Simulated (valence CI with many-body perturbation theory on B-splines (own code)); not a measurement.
Level structure of Lv⁴⁴⁺

Level of theory: configuration interaction combined with many-body perturbation theory (CI+MBPT): four valence electrons over a frozen Dirac-Fock core [Xe] 4f14, radial functions for each j: 7 s, 7 p, 8 d, 6 f, 4 g, 1 h, with the one-electron correlation potential Σ1, the two-electron term Σ2, the three-electron term Σ3, Breit, model QED; selected CI, second order for the rest, scaled by the run's own slope (own B-spline code, finite nucleus).

No measured spectrum was set against this ion. As an estimate, large intervals hold to a few tenths of a per cent, small ones and those within an open d or f shell to about a per cent. The list stops below the first excitations out of the core. Only levels of the ground parity were solved; by the run's estimate the other parity begins above the list, which can be wrong where configurations are misplaced. The start configuration was taken from a lighter ion of the sequence.

Levels 1 to 19 of 19, with energies above the lowest level, (5d3/2^4) J=0. "Leading %" is the weight of the configuration and term that name the level; weights of strongly mixed levels are sums over their largest components and can fall short, so below about 35 % the name and the second component can differ from the true leading terms, or belong to a minority configuration. In the jj column 3d3/2^4 stands for four electrons in 3d with j = 3/2. Lifetimes count E1, E2, E3, M1 and M2 decay at the calculated energies, and are blank where another channel may lead or the interval is too uncertain; long ones can be off by a factor of two.

```
No.  Configuration  Term  J  E (cm⁻¹)  Leading %  Second component  Lifetime               Leading jj
  1            5d4    3P  0         0         61       22 % 5d4 5D                    5d3/2^4 (100 %)
  2            5d4    5D  1    375920         53       47 % 5d4 3P    820 ns    5d3/2^3 5d5/2 (100 %)
  3            5d4    3F  4    412620         27       27 % 5d4 1G              5d3/2^3 5d5/2 (100 %)
  4            5d4    5D  2    421230         23       21 % 5d4 1D    143 μs     5d3/2^3 5d5/2 (99 %)
  5            5d4    3F  3    429210         32       20 % 5d4 3G               5d3/2^3 5d5/2 (99 %)
  6            5d4    5D  2    775040         61       15 % 5d4 3P    502 ns   5d3/2^2 5d5/2^2 (99 %)
  7            5d4    5D  0    777290         68       24 % 5d4 1S    387 ns   5d3/2^2 5d5/2^2 (99 %)
  8            5d4    3H  4    788210         41       31 % 5d4 5D    817 ns  5d3/2^2 5d5/2^2 (100 %)
  9            5d4    5D  3    791240         47       26 % 5d4 3G    818 ns   5d3/2^2 5d5/2^2 (99 %)
 10            5d4    3H  5    803920         65       35 % 5d4 3G   1.71 μs  5d3/2^2 5d5/2^2 (100 %)
 11            5d4    1I  6    815040         57       43 % 5d4 3H            5d3/2^2 5d5/2^2 (100 %)
 12            5d4    3D  1    816390         47       37 % 5d4 3P    931 ns   5d3/2^2 5d5/2^2 (99 %)
 13            5d4    3F  3    823300         45       24 % 5d4 3G   1.34 μs   5d3/2^2 5d5/2^2 (99 %)
 14            5d4    3G  4    829210         50       42 % 5d4 1G   4.13 μs   5d3/2^2 5d5/2^2 (99 %)
 15            5d4    3F  2    831770         35       29 % 5d4 3P   2.68 μs   5d3/2^2 5d5/2^2 (99 %)
 16            5d4    3F  2    866260         55       27 % 5d4 3P    849 ns   5d3/2^2 5d5/2^2 (99 %)
 17            5d4    3F  4    879740         64       31 % 5d4 1G   3.08 μs   5d3/2^2 5d5/2^2 (99 %)
 18            5d4    1D  2    915890         54       22 % 5d4 3P   14.8 μs   5d3/2^2 5d5/2^2 (99 %)
 19            5d4    1S  0    964030         60       40 % 5d4 3P   3.84 μs   5d3/2^2 5d5/2^2 (98 %)
```

The ionisation energy to 5d3 2D_3/2 of the next ion comes out as 1748.9 eV. All 19 levels together are meant to be complete up to 1154000 cm⁻¹.

Cost: the calculation behind this took 74 s on one thread of Arm Neoverse V1. The host was shared with other jobs.
